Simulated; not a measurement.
The lanthanum ion La32+, 25 electrons, occupied as [Ne] 3s2 3p5 3d7 4d1 (not the ground configuration).

Calculated with a radial shooting solver on a logarithmic mesh with Libxc functionals: non-relativistic Kohn-Sham, PBE, spin-polarised, spherical densities, point nucleus; open shells are filled with parallel spins first (spin-orbit coupling, left out, can overturn this in heavy ions); relativity is left out, which matters for an element this heavy.

Energy parts (hartree):
| part | energy |
|---|---|
| total | -7538.1241 |
| kinetic | 7536.8785 |
| electron-nucleus | -16513.0481 |
| Hartree | 1586.9302 |
| exchange-correlation | -148.8847 |

Orbitals (lengths in bohr, moments of r in powers of bohr; <r^-3> diverges for s and p1/2; r(90%) holds 90 % of the orbital's charge):
| orbital | occ. | eigenvalue (hartree) | <r^2> | <r^-3> | r(90%) |
|---|---|---|---|---|---|
| 1s up | 1 | -1408.499 | 0.0009491 | - | 0.0474 |
| 1s down | 1 | -1408.419 | 0.0009490 | - | 0.0474 |
| 2s up | 1 | -259.8595 | 0.01516 | - | 0.174 |
| 2s down | 1 | -259.3912 | 0.01513 | - | 0.174 |
| 2p up | 3 | -248.6491 | 0.01132 | 6231 | 0.156 |
| 2p down | 3 | -248.2677 | 0.01130 | 6243 | 0.156 |
| 3s up | 1 | -89.03721 | 0.09323 | - | 0.416 |
| 3s down | 1 | -88.45244 | 0.09354 | - | 0.417 |
| 3p up | 3 | -84.41933 | 0.08688 | 1353 | 0.407 |
| 3p down | 2 | -83.80460 | 0.08723 | 1343 | 0.408 |
| 3d up | 5 | -76.24835 | 0.06834 | 229.2 | 0.373 |
| 3d down | 2 | -75.55660 | 0.06869 | 228.6 | 0.374 |
| 4s up | 0 | -43.84899 | 0.3543 | - | 0.791 |
| 4s down | 0 | -43.48899 | 0.3549 | - | 0.791 |
| 4p up | 0 | -41.91106 | 0.3530 | 452.2 | 0.794 |
| 4p down | 0 | -41.54469 | 0.3537 | 450.7 | 0.795 |
| 4d up | 1 | -38.65500 | 0.3381 | 75.01 | 0.789 |
| 4d down | 0 | -38.28270 | 0.3391 | 75.07 | 0.790 |
| 4f up | 0 | -35.20734 | 0.2801 | 19.22 | 0.733 |
| 4f down | 0 | -34.80858 | 0.2823 | 18.94 | 0.735 |
| 5d up | 0 | -23.68068 | 0.9858 | 35.57 | 1.31 |

The highest occupied level is 4d up at -1051.9 eV. The configuration is held as typed, so some empty levels lie below it. The electron density at the nucleus is 1.31e+05 e/bohr^3. The density falls to 0.001 e/bohr^3 at r = 1.20 bohr. The spin density at the nucleus is -8.47 e/bohr^3 (1s -4.75, 2s -13.04, 3s 9.32). Virial ratio -V/T = 2.00017. Spin moment in Bohr magnetons: 5. Summed over all electrons, <r^2> = 1.539 bohr^2, which gives a Langevin (diamagnetic) susceptibility term of -1.22 x 10^-6 cm^3/mol.

Run time: the run behind this took 0.13 s of wall time on one thread (processor not recorded).
